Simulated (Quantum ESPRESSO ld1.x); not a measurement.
Problem. Coherent X-ray form factor from a spherical all-electron density. Calculated with ld1.x of Quantum ESPRESSO 7.5: non-relativistic Kohn-Sham, LDA (Slater exchange, VWN5 correlation), spin-unpolarised, spherical densities, point nucleus.

sin(theta)/lambda (1/angstrom),f0 (electrons)
0.05,51.923
0.1,51.695
0.15,51.317
0.2,50.795
0.25,50.136
0.3,49.347
0.4,47.422
0.5,45.113
0.6,42.522
0.8,36.925
1,31.416
1.25,25.476
1.5,20.995
2,15.752

The species is in the configuration that NIST lists as its ground one. Which atom or ion scatters so?

Solution. The francium ion Fr35+, [Kr] 4d10 4f6. Extrapolating in s^2 from the first two rows gives f0(0) = 52.0, near the electron count 52; among species with that count, the fall with angle is slower the higher Z, and the table is that of Z = 87; from so few rows the species is fixed only to a neighbour or two.

Cost: the calculation behind this took 1.4 s of wall time on one thread (processor not recorded).
